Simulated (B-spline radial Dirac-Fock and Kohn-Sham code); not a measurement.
Binding energies of Cm at several levels of theory

System: atomic curium in the configuration [Rn] 5f8 6d1 7s1 (not the ground configuration).

The density-functional columns are spherical, spin-unpolarised Dirac-Kohn-Sham results without Breit or QED terms: −ε is minus the orbital energy of the initial state and ΔSCF the difference of two total energies. The reference in the last column comes from relaxed Dirac-Fock hole states (ΔSCF) with Breit and QED corrections and a finite nucleus. All numbers are from a radial finite-basis atomic code, in eV; a selection of levels is shown. The Kohn-Sham columns are given as differences from the reference. For the 1s level of heavy atoms much of the gap between ΔSCF and the reference is the Breit and QED part, -855.9 eV here; for other levels the error of the functional can be larger.

```csv
level,LDA −ε − DF,LDA ΔSCF − DF,Dirac-Fock
K,+32.6,+857.0,128231.8
L1,-181.9,-24.8,24533.7
L2,-100.3,+108.4,23654.1
L3,-152.0,+4.2,18971.6
M1,-117.4,-72.2,6346.9
M2,-90.7,-41.0,5948.3
M3,-93.5,-52.3,4848.3
M4,-68.2,-17.4,4228.6
M5,-71.6,-23.6,4013.6
N1,-68.9,-50.6,1693.1
N2,-57.5,-39.1,1510.5
N3,-56.0,-39.8,1215.0
N4,-40.7,-24.3,925.9
N5,-40.5,-24.6,872.4
N6,-18.9,-2.0,489.9
N7,-19.3,-2.8,476.0
O1,-24.7,-16.6,391.2
O2,-18.9,-11.0,316.2
O3,-20.3,-13.2,244.0
O4,-9.7,-3.2,131.8
O5,-9.8,-3.4,120.9
"O6,7",-1.6,+3.4,4.33
P2,-3.3,+1.2,35.21
P3,-3.1,+1.1,23.58
"P4,5",-1.5,+1.2,2.66
Q1,-1.1,+1.3,5.08
```

Values without a named source are computed, but for edge energies of neutral atoms, which are taken from tables.
